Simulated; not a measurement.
Species: CH₂NO, charge 0, doublet. CH2NO (SMILES O=C[NH], doublet).
B3LYP-D3(BJ)/def2-TZVP minimum from the program:
```
C
O 1 1.2023
N 1 1.3855 2 125.92
H 3 1.0255 1 111.59 2 -114.94
H 1 1.1150 2 122.69 3 174.83
```
Charge 0, spin multiplicity 2.

Atomisation energy term by term, kcal/mol (programs: the program). Radicals and triplets start from unrestricted determinants; spin-orbit coupling is neglected. Cores are frozen in correlated methods. Rows without X2C or -DK are non-relativistic. CBS(X,Y): correlation extrapolated as X^-3, Hartree-Fock from the larger set. A bracket is a step between two methods taken in the basis named. '+ core + X2C': CCSD(T) terms for core correlation (cc-pwCVTZ) and scalar relativity (cc-pVTZ-DK). For partners of very few electrons the exact lower level stands in for a higher one.

```tsv
term	basis	kcal/mol
Hartree-Fock	cc-pVQZ	283.89
CCSD correlation	CBS(cc-pVTZ,cc-pVQZ)	146.72
(T)	CBS(cc-pVTZ,cc-pVQZ)	11.75
CCSDT(Q) - CCSD(T)	cc-pVDZ	1.00
core correlation	cc-pwCVTZ	1.79
scalar relativity	X2C, cc-pVTZ-DK	-0.51
minus zero-point energy	B3LYP-D3(BJ)/def2-TZVP, harmonic	-18.50
sum: D0		426.1
```
